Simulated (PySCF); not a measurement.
Cartesian coordinates (Å):
```xyz
9

Si    -0.5199     0.7636    -0.3289
C     -0.2891    -1.0292    -0.0047
Si     1.6181    -0.5768     0.1118
H     -0.9950     1.1788    -1.6635
H     -1.0555     1.6011     0.7570
H     -0.7365    -1.3826     0.9201
H     -0.5304    -1.6850    -0.8367
H      1.0298     1.0925    -0.4547
H      1.4785     0.0377     1.4995
```
Charge 0, spin multiplicity 1.

**Question.** What is the computed LUMO, HOMO, HOMO–LUMO gap, dipole moment and total energy (B3LYP-D3(BJ)/def2-TZVP (PySCF))?

**Answer.** 
The LUMO is -1.40 eV and the HOMO comes out as -6.08 eV. The HOMO–LUMO gap is 4.68 eV. The dipole moment is 1.75 D and the total energy is -620.7337 Ha.
